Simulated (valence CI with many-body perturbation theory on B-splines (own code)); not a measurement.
Results of a calculation; reference values are marked as such.
## Ladder of approximations for Lv CI

Method: configuration interaction combined with many-body perturbation theory (CI+MBPT): six valence electrons over a frozen Dirac-Fock core [Ne], radial functions for each j: 9 s, 9 p, 8 d, 6 f, 3 g, 1 h, with the one-electron correlation potential Σ1 (screened to all orders), the two-electron term Σ2, the three-electron term Σ3, Breit, model QED; selected single and double excitations, second order for the rest, scaled by the run's own slope (own B-spline code, finite nucleus).

No measured spectrum was set against this ion. As an estimate, large intervals hold to a few tenths of a per cent, small ones and those within an open d or f shell to about a per cent. Among the levels kept, up to 1800 cm⁻¹ of a level comes from second order outside the variational space, and about a tenth of that is noise between levels of different J, which matters for small intervals. The start configuration was taken from a lighter ion of the sequence.

Each rung adds one term. CI alone is the Dirac-Coulomb CI over the frozen core; QED comes last and gives the full result, which names the levels. Energies are above (3s^2 3p1/2^2 3p3/2^2) J=2 on the same rung, in Ry.

Levels are named by their leading jj configuration (3d3/2^4 stands for four electrons in 3d with j = 3/2), which in mixed levels can hold well under half, so a name can repeat and another be missing.

| Level | CI alone | Σ1 | Σ2 | Σ3 | Breit | QED | Full |
| --- | --- | --- | --- | --- | --- | --- | --- |
| (3s^2 3p1/2^2 3p3/2^2) J=0 | 2.46 | 0.000 | -0.003 | -0.005 | +0.198 | -0.001 | 2.65 |
| (3s^2 3p1/2^2 3p3/2 3d3/2) J=2 | 31.89 | -0.034 | -0.038 | -0.046 | +0.103 | -0.558 | 31.32 |
| (3s^2 3p1/2^2 3p3/2 3d3/2) J=3 | 33.17 | -0.034 | -0.038 | -0.049 | -0.064 | -0.558 | 32.43 |
| (3s^2 3p1/2^2 3p3/2 3d3/2) J=1 | 33.08 | -0.034 | -0.042 | -0.048 | +0.152 | -0.559 | 32.55 |
| (3s^2 3p1/2^2 3p3/2 3d3/2) J=0 | 32.96 | -0.034 | -0.033 | -0.044 | +0.355 | -0.558 | 32.65 |
| (3s^2 3p1/2^2 3d3/2^2) J=2 | 65.16 | -0.067 | -0.078 | -0.098 | +0.223 | -1.116 | 64.02 |
| (3s^2 3p1/2^2 3d3/2^2) J=0 | 68.34 | -0.067 | -0.073 | -0.103 | +0.588 | -1.114 | 67.58 |
| (3s^2 3p1/2^2 3p3/2 3d5/2) J=4 | 79.47 | +0.002 | -0.027 | -0.052 | -0.873 | -0.466 | 78.06 |
| (3s^2 3p1/2^2 3p3/2 3d5/2) J=2 | 80.68 | +0.002 | -0.043 | -0.059 | -0.728 | -0.467 | 79.39 |
| (3s^2 3p1/2^2 3p3/2 3d5/2) J=3 | 82.94 | +0.002 | -0.061 | -0.077 | -0.806 | -0.467 | 81.53 |
| (3s^2 3p1/2^2 3p3/2 3d5/2) J=1 | 84.31 | +0.002 | -0.053 | -0.080 | -0.550 | -0.468 | 83.17 |
| (3s^2 3p1/2^2 3d3/2 3d5/2) J=3 | 113.54 | -0.032 | -0.088 | -0.110 | -0.667 | -1.025 | 111.62 |
| (3s^2 3p1/2^2 3d3/2 3d5/2) J=2 | 114.88 | -0.032 | -0.087 | -0.113 | -0.608 | -1.025 | 113.02 |
| (3s^2 3p1/2^2 3d3/2 3d5/2) J=4 | 115.57 | -0.031 | -0.082 | -0.118 | -0.950 | -1.025 | 113.36 |
| (3s^2 3p1/2^2 3d3/2 3d5/2) J=1 | 115.50 | -0.031 | -0.089 | -0.114 | -0.308 | -1.025 | 113.93 |
| (3s^2 3p1/2^2 3d5/2^2) J=4 | 163.01 | +0.004 | -0.094 | -0.126 | -1.618 | -0.934 | 160.24 |
| (3s^2 3p1/2^2 3d5/2^2) J=2 | 164.13 | +0.004 | -0.095 | -0.127 | -1.342 | -0.934 | 161.64 |
| (3s^2 3p1/2^2 3d5/2^2) J=0 | 167.12 | +0.004 | -0.082 | -0.129 | -0.969 | -0.933 | 165.01 |
| (3s^2 3p1/2 3p3/2^3) J=1 | 270.24 | +0.066 | +0.069 | -0.014 | -2.891 | -0.064 | 267.41 |

The middle columns are the shifts that each term adds.

(1) How does the ionisation energy move along the ladder, and which term matters most?

## Answers

(1) CI alone 17302, + Σ1 17303, + Σ2 17304, + Σ3 17302, + Breit 17281, + QED 17274 eV. The largest step is Breit, -21 eV.

Run time: the calculation behind this took 7.2 min of wall time on one thread of Intel Xeon at 2.3 GHz. The host was shared with other jobs.
